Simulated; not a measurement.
Reactions of `O[SiH2]C=C[SiH](O)F`.

Program: an electronic-structure code. Geometries: PBE0-D4/def2-TZVP. ΔE: electronic, gas phase. CBS: MP2 limit from def2 TZ/QZ plus the TZ coupled-cluster correction, frozen cores. This one scheme is used for every species. Double bonds are as drawn, so ΔE can hold a change between cis and trans. Functionals use def2-TZVPP. B3LYP here is the variant with VWN-RPA as its local correlation; programs differ in this. For Ge, Se outer-core shells are correlated without core-valence functions, which leaves a few kJ/mol of doubt a bond. Scalar relativity is left out up to krypton. One conformer a species, not always the lowest.

```json
{"reaction": "`O[SiH2]/C=C\\[SiH](O)F` + `C[SiH2][GeH2][OH]` → `C[SiH2][SiH](O)F` + `O[SiH2]/C=[CH]\\[GeH2][OH]`", "r2SCAN-D4 (kJ/mol)": "51", "B3LYP-D4 (kJ/mol)": "50", "MP2/CBS(def2) (kJ/mol)": "44", "HF/CBS(def2) (kJ/mol)": "40", "CCSD(T)/CBS(def2) (kJ/mol)": "44"}
{"reaction": "`O[SiH2]/C=C\\[SiH](O)F` + H₂ → `O[SiH2]F` + `C=C[SiH2]O`", "r2SCAN-D4 (kJ/mol)": "5", "B3LYP-D4 (kJ/mol)": "3", "MP2/CBS(def2) (kJ/mol)": "1", "HF/CBS(def2) (kJ/mol)": "-42", "CCSD(T)/CBS(def2) (kJ/mol)": "-2"}
{"reaction": "`O[SiH2]/C=C\\[SiH](O)F` + CH₄ → `C[SiH](O)F` + `C=C[SiH2]O`", "r2SCAN-D4 (kJ/mol)": "17", "B3LYP-D4 (kJ/mol)": "20", "MP2/CBS(def2) (kJ/mol)": "13", "HF/CBS(def2) (kJ/mol)": "-5", "CCSD(T)/CBS(def2) (kJ/mol)": "12"}
{"reaction": "`O[SiH2]/C=C\\[SiH](O)F` + `C[Se][GeH2][OH]` → `C[Se][SiH](O)F` + `O[SiH2]/C=[CH]\\[GeH2][OH]`", "r2SCAN-D4 (kJ/mol)": "29", "B3LYP-D4 (kJ/mol)": "32", "MP2/CBS(def2) (kJ/mol)": "20", "HF/CBS(def2) (kJ/mol)": "25", "CCSD(T)/CBS(def2) (kJ/mol)": "22"}
{"reaction": "`O[SiH2]/C=C\\[SiH](O)F` + H₂Se → `O[SiH2]/C=C/[SeH]` + `O[SiH2]F`", "r2SCAN-D4 (kJ/mol)": "49", "B3LYP-D4 (kJ/mol)": "51", "MP2/CBS(def2) (kJ/mol)": "40", "HF/CBS(def2) (kJ/mol)": "38", "CCSD(T)/CBS(def2) (kJ/mol)": "48"}
{"reaction": "`O[SiH2]/C=C\\[SiH](O)F` + `B[Si@@H]1C[C@H]1F` → `O[SiH2]/C=C\\[SiH2]O` + `B[SiH]1[C@@H](F)[C@@H]1F`", "r2SCAN-D4 (kJ/mol)": "266", "B3LYP-D4 (kJ/mol)": "260", "MP2/CBS(def2) (kJ/mol)": "284", "HF/CBS(def2) (kJ/mol)": "270", "CCSD(T)/CBS(def2) (kJ/mol)": "273"}
{"reaction": "`O[SiH2]/C=C\\[SiH](O)F` + NH₃ → `N[SiH](O)F` + `C=C[SiH2]O`", "r2SCAN-D4 (kJ/mol)": "-56", "B3LYP-D4 (kJ/mol)": "-53", "MP2/CBS(def2) (kJ/mol)": "-60", "HF/CBS(def2) (kJ/mol)": "-87", "CCSD(T)/CBS(def2) (kJ/mol)": "-59"}
{"reaction": "`O[SiH2]/C=C\\[SiH](O)F` + `C[SiH](O)N[SiH2]O` → `C[Si@H](O)N[Si@@H](O)F` + `O[SiH2]/C=C\\[SiH2]O`", "r2SCAN-D4 (kJ/mol)": "-4", "B3LYP-D4 (kJ/mol)": "-4", "MP2/CBS(def2) (kJ/mol)": "-5", "HF/CBS(def2) (kJ/mol)": "-7", "CCSD(T)/CBS(def2) (kJ/mol)": "-4"}
{"reaction": "`O[SiH2]/C=C\\[SiH](O)F` + `C[SiH2]O` → `O[SiH2]C[SiH](O)F` + `C=C[SiH2]O`", "r2SCAN-D4 (kJ/mol)": "-13", "B3LYP-D4 (kJ/mol)": "-10", "MP2/CBS(def2) (kJ/mol)": "-17", "HF/CBS(def2) (kJ/mol)": "-20", "CCSD(T)/CBS(def2) (kJ/mol)": "-16"}
{"reaction": "`O[SiH2]/C=C\\[SiH](O)F` + `[OH][GeH3]` → `O[SiH](F)[O][GeH3]` + `C=C[SiH2]O`", "r2SCAN-D4 (kJ/mol)": "-122", "B3LYP-D4 (kJ/mol)": "-121", "MP2/CBS(def2) (kJ/mol)": "-128", "HF/CBS(def2) (kJ/mol)": "-163", "CCSD(T)/CBS(def2) (kJ/mol)": "-127"}
```

Largest T1 diagnostic: 0.017, for `B[Si@@H]1C[C@H]1F`.

Wall-clock times of runs on species here (2 to 15 atoms): PBE0-D4/def2-TZVPP single point (24 runs), 0.05 to 51 s each on 2 to 4 threads, plus one NVIDIA H100 GPU for 6 of the runs; B3LYP-D4/def2-TZVPP single point (24 runs), 0.1 to 33 s each on 2 to 4 threads, plus one NVIDIA H100 GPU for 6 of the runs; r2SCAN-D4/def2-TZVPP single point (24 runs), 0.2 to 30 s each on 2 to 4 threads, plus one NVIDIA H100 GPU for 6 of the runs; CCSD(T)/def2-TZVPP single point (24 runs), 0.1 s to 8.7 min each on 2 to 4 threads, plus one NVIDIA H100 GPU for 7 of the runs; PBE0-D4/def2-TZVP relaxation (24 runs), 0.15 s to 4 min each on 2 to 4 threads, plus one NVIDIA H100 GPU for 6 of the runs; PBE0-D4/def2-TZVP vibrational analysis (13 runs), 0.15 s to 5.6 min each on 2 to 4 threads. They ran on various AMD EPYC, Arm Neoverse and Intel Xeon processors (where recorded). Some hosts and some GPUs were shared, so the times are rough. The program was a development build.
